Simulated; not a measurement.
`F[SiH](S)[O][GeH3]` + HCl → `F[SiH](Cl)[O][GeH3]` + H₂S at 700 K and 1 bar (ligand exchange at the Si–S bond).

Isolated molecules relaxed with PBE0-D4/def2-TZVP; ΔE leaves out vibrations. CCSD(T)/CBS is the MP2 limit (def2-TZVPP, def2-QZVPP) plus CCSD(T) − MP2 in def2-TZVPP, frozen cores. This one scheme is used for every species. For Ge outer-core shells are correlated without core-valence functions, which leaves a few kJ/mol of doubt a bond. Scalar relativity is left out up to krypton. Each species was taken in one conformer, which may not be the lowest.

```json
{"species": "`F[SiH](S)[O][GeH3]`", "CCSD(T)/CBS energy (Eh)": "-2941.10338", "H − E (kJ/mol)": "219.2", "S (J/(mol·K))": "537.6"}
{"species": "HCl", "CCSD(T)/CBS energy (Eh)": "-460.38127", "H − E (kJ/mol)": "38.4", "S (J/(mol·K))": "211.8"}
{"species": "`F[SiH](Cl)[O][GeH3]`", "CCSD(T)/CBS energy (Eh)": "-3002.53092", "H − E (kJ/mol)": "190.8", "S (J/(mol·K))": "508.8"}
{"species": "H₂S", "CCSD(T)/CBS energy (Eh)": "-398.97279", "H − E (kJ/mol)": "64.8", "S (J/(mol·K))": "236.9"}
```

H − E and S are ideal-gas, rigid-rotor, harmonic terms from PBE0-D4/def2-TZVP, for one conformer and one mirror image of each species. 1 Eh = 2625.50 kJ/mol, R = 8.31446 J/(mol·K).

Q: By hand: ΔE, ΔH, ΔS and ΔG.

A: ΔE = (-3002.53092) + (-398.97279) − (-2941.10338) − (-460.38127) = -0.01906 Eh = -50.0 kJ/mol. Δ(H − E) = 190.8 + 64.8 − 219.2 − 38.4 = -2.0, so ΔH = -52.0 kJ/mol. ΔS = 508.8 + 236.9 − 537.6 − 211.8 = -3.7 J/(mol·K). ΔG = -52.0 − 700 × (-3.7)/1000 = -49.4 kJ/mol.

Q: By hand: the equilibrium constant, and the temperature at which ΔG would vanish if ΔH and ΔS stayed fixed.

A: log₁₀ K = −ΔG/(RT ln 10) = 3.7. ΔG = 0 at ΔH/ΔS = 14054 K, far beyond where these terms or the molecules hold.

The number of gas molecules stays the same, so ΔS is small and ΔH decides. A doubt of 5 kJ/mol in ΔE shifts log₁₀ K by 0.4 here. Other conformers and mirror images would add mixing entropy, several J/(mol·K) or more a flexible species. Modes under 60 cm⁻¹, often nearly free rotors, make the harmonic entropy too high. These are equilibria of isolated gas molecules and say nothing of rates. Largest T1 diagnostic: 0.012 (customary marks: 0.02 for closed shells, 0.045 for open ones).

Wall-clock times of runs on species here (2 to 10 atoms): PBE0-D4/def2-TZVPP single point (4 runs), 0.2 to 4.5 s each on 2 to 4 threads; CCSD(T)/def2-QZVPP single point (2 runs), 0.95 to 8 s each on 2 threads; PBE0-D4/def2-TZVP relaxation (4 runs), 0.6 to 85 s each on 2 to 4 threads; MP2/def2-QZVPP single point (2 runs), 22 to 31 s each on 4 threads; PBE0-D4/def2-TZVP vibrational analysis (4 runs), 1.5 s to 3.2 min each on 2 to 4 threads; CCSD(T)/def2-TZVPP single point (4 runs), 0.25 s to 5.3 min each on 2 to 4 threads. The processor was Arm Neoverse V2 (where recorded). Some hosts were shared, so the times are rough. The program was a development build.
